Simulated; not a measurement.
The numbers below are computed, except where a source is named.
All-electron atom: Ni3+ in [Ar] 3d7 (the NIST ground configuration). Code: a radial shooting solver on a logarithmic mesh with Libxc functionals. Model: scalar-relativistic Kohn-Sham, SCAN, spin-unpolarised, spherical densities, finite nucleus; meta-GGA in the generalised Kohn-Sham scheme; Fermi nuclear charge, rms radius 3.7757 fm.

Normalised radial functions P(r) = r R(r), r in bohr:

```
   r/bohr * 3p, o 3d (the largest magnitude, 1.23, reaches the edge; | marks zero, & curves that meet)
 0.005886                             &
 0.006637                             &
 0.007483                             &
 0.008437                             &
 0.009513                             &
  0.01073                             o*
  0.01209                             o*
  0.01363                             o*
  0.01537                             o*
  0.01733                             o*
  0.01954                             o *
  0.02204                             o *
  0.02484                             o *
  0.02801                             o  *
  0.03133                             o   *
  0.03533                             o   *
  0.03983                             o    *
  0.04491                             o     *
  0.05063                             o      *
  0.05709                             |o      *
  0.06437                             |o       *
  0.07258                             |o        *
  0.08183                             |o          *
  0.09226                             | o          *
    0.104                             | o          *
   0.1173                             |  o          *
   0.1322                             |   o         *
   0.1491                             |    o        *
   0.1681                             |     o      *
   0.1895                             |       o  *
    0.212                             |       *o
    0.239                             |    *     o
   0.2695                             *            o
   0.3039                        *    |              o
   0.3426                   *         |                o
   0.3863              *              |                  o
   0.4356          *                  |                   o
   0.4911      *                      |                     o
   0.5537   *                         |                      o
   0.6243  *                          |                      o
   0.7039  *                          |                      o
   0.7936    *                        |                     o
   0.8948       *                     |                   o
    1.009          *                  |                 o
    1.138              *              |               o
    1.283                 *           |             o
    1.435                     *       |           o
    1.617                       *     |         o
    1.824                         *   |      o
    2.056                           * |     o
    2.318                            *|   o
    2.614                            *|  o
    2.947                             * o
    3.323                             *o
```

3p: eigenvalue -113.10 eV, 1 radial node at r = 0.272 bohr, <r> = 0.769 bohr, 90 % of the charge inside 1.18 bohr. 3d: eigenvalue -47.130 eV, 0 radial nodes, <r> = 0.893 bohr, 90 % of the charge inside 1.51 bohr.

The calculation behind this needed 0.07 s on one thread (processor not recorded).
